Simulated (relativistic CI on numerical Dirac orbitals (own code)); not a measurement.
Computed by Dirac-Coulomb-Breit CI, orbitals from a KLI potential per configuration, model QED, unscaled Slater integrals (own radial code, finite nucleus).

The strongest absorption lines from the ground level of an ion, among the configurations computed and to levels below about 47800 eV (vacuum wavelength in nm, gf): 0.03226 (0.2), 0.03982 (0.093), 0.03983 (0.1), 0.04021 (0.82), 0.04360 (0.11), 0.04378 (0.37), 0.12537 (0.38), 0.12543 (0.74).

Q: Which ion is it?
A. Hs101+
B. Hs105+
C. Fm95+
D. Hs103+

A: D. Hs103+ has 5 electrons and the ground level 2s²2p ²P°1/2; the strongest line goes to 2s²3d ²D3/2. The pattern of lines fixes the number of electrons, and along that sequence the line energies rise steadily with the charge (about as its square where n changes within one kind of shell, about linearly where n is kept but much faster in heavy ions where fine structure, which grows about as Z⁴, sets the gap, and irregularly where shells cross), which fixes Z. Configurations outside the model, such as inner-shell arrays, can give stronger lines. At this charge energies of transitions that change n are usually good to better than 1 %, and those within a shell (Δn = 0) to a few per cent.

LS names give the leading component of a level, which can be under half, so a name can repeat, a term be missing and a line seem to break the LS rules.

Time and hardware: the calculation behind this took 2.1 s of wall time on one thread (processor not recorded).
